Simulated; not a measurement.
Q: Calculated with a radial shooting solver on a logarithmic mesh with Libxc functionals: non-relativistic Kohn-Sham, LB94 model potential, spin-polarised, spherical densities, point nucleus; open shells are filled with parallel spins first (spin-orbit coupling, left out, can overturn this in heavy ions). Response by self-consistent Sternheimer equations with the Hartree and adiabatic LDA kernel. For heavy and open-shell atoms this level of theory can miss by tens of per cent. Rank Ho+, Hs, Pu, Po+, Fe+, Re3+ (NIST ground configurations) by static dipole polarisability, largest first.

A: Pu 198.1, Hs 76.64, Ho+ 68.74, Po+ 27.39, Fe+ 20.80, Re3+ 6.587 bohr^3.

Time and hardware: 6 timed runs behind this needed 0.81 to 6.2 s of wall time each (median 2.5 s), on one thread (processor not recorded).
